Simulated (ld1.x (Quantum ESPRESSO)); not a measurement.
**polonium, TM: configuration errors across variants**

| Property | Result |
| --- | --- |
| Element | polonium |
| Generator | ld1.x (Quantum ESPRESSO) 7.5 |
| Type | norm-conserving Troullier–Martins (Kleinman–Bylander form) |
| Functional | PBE |
| Relativity | scalar-relativistic |
| Frozen core | [Xe] 4f14 5d10 |
| Valence charge | 6 |
| Reference configuration | 6s2 6p4 |
| Partial waves | 6s (bound): rc 1.50 bohr; 6p (bound): rc 2.10 bohr |
| Local potential | the p channel |
| Core correction | a·sin(br)/r model core, default radius (core density twice the valence density) |

All-electron excitation energies from the reference (eV): (1) 6s2 6p3 9.209; (2) 6s2 6p2 26.204; (3) 6s2 6p1 51.713; (4) 6s2 6p3.5 3.686; (5) 6s0 6p6 23.232; (6) 6s1 6p5 11.456; (7) 6s2 6p0 86.311.

The default core radius of the base comes out at 1.64 bohr.

1 further variants failed, have other tests or too few solved ones, and are left out.

A true bound ghost makes a file unfit for plane-wave use even where its test errors are small: the radial tests pick states by their node count and pass the ghost by.

Errors AE − PS in meV (a dash: test not solved or not reliable):

| change | (1) | (2) | (3) | (4) | (5) | (6) | (7) | bound ghosts |
| --- | --- | --- | --- | --- | --- | --- | --- | --- |
| base | -9.2 | -50 | -168 | -2.5 | -146 | -36 | -426 | none |
| core correction a·sin(br)/r model core inside 1.00 bohr | -9.2 | -50 | -167 | -2.5 | -149 | -37 | -424 | none |
| all radii but the core radius scaled by about 1.29 (s 1.94, p 2.70 bohr) | -8.4 | -49 | -172 | -2.3 | -85 | -22 | -464 | none |
| wave 6s (bound): rc 1.50 bohr becomes 6s (bound): rc 1.92 bohr | -9.3 | -51 | -171 | -2.5 | -111 | -29 | -436 | none |
| wave 6p (bound): rc 2.10 bohr becomes 6p (bound): rc 2.82 bohr | -7.5 | -46 | -171 | -2.1 | -94 | -23 | -476 | none |

Give the same row for: local potential all-electron potential smoothed inside 1.70 bohr (lloc = -2).

-6.1, -34, -123, -1.9, -124, -28, -343; bound ghosts: d.

Run times: 6 timed runs behind this took 1.5 to 2.1 s of wall time each (median 1.5 s), on one thread (processor not recorded).
